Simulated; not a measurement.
Basis sets compared for BH2(NCS) (CH₂BNS). Total charge 0; singlet. Geometry B3LYP-D4/def2-TZVP. The program on 4 threads of Arm Neoverse V2 on a shared host; times are rough, and most runs start from earlier orbitals.

Cartesian coordinates in Å:
```
B 0.9442 -0.3434 0.5941
H 1.9938 0.1596 0.3454
H 0.8251 -1.1848 1.4275
N -0.1896 0.0688 -0.1184
C -1.1527 0.4193 -0.7249
S -2.4208 0.8806 -1.5237
```

Binding counts from free atoms (B doublet, H doublet, N quartet, C triplet, S triplet) in the same basis, without a counterpoise term.

| level | functions | energy (Eh) | HOMO (eV) | LUMO (eV) | binding per atom (eV) | wall time |
| --- | --- | --- | --- | --- | --- | --- |
| PBE-D4/def2-SVP | 70 | -516.5818 | -6.29 | -3.26 | 4.47 | 0.4 s |
| PBE-D4/def2-TZVP (with forces) | 142 | -516.8511 | -6.38 | -3.36 | 4.42 | 0.95 s |
| r2SCAN-D4/def2-TZVP | 142 | -517.0743 | -6.60 | -3.11 | 4.26 | 1.6 s |
| PBE0-D4/def2-SVP | 70 | -516.6160 | -7.44 | -2.42 | 4.30 | 0.5 s |
| PBE0-D4/def2-TZVP | 142 | -516.8836 | -7.49 | -2.50 | 4.26 | 0.9 s |

(1) Estimate the rows for PBE-D4/def2-TZVPD, r2SCAN-D4/def2-TZVPD, PBE0-D4/def2-TZVPD.

Answers

(1) 
```
               level  functions  energy (Eh)  HOMO (eV)  LUMO (eV)  binding per atom (eV)  wall time
   PBE-D4/def2-TZVPD        175    -516.8518      -6.41      -3.40                   4.42      1.1 s
r2SCAN-D4/def2-TZVPD        175    -517.0747      -6.62      -3.13                   4.26      2.4 s
  PBE0-D4/def2-TZVPD        175    -516.8841      -7.51      -2.53                   4.26      1.4 s
```
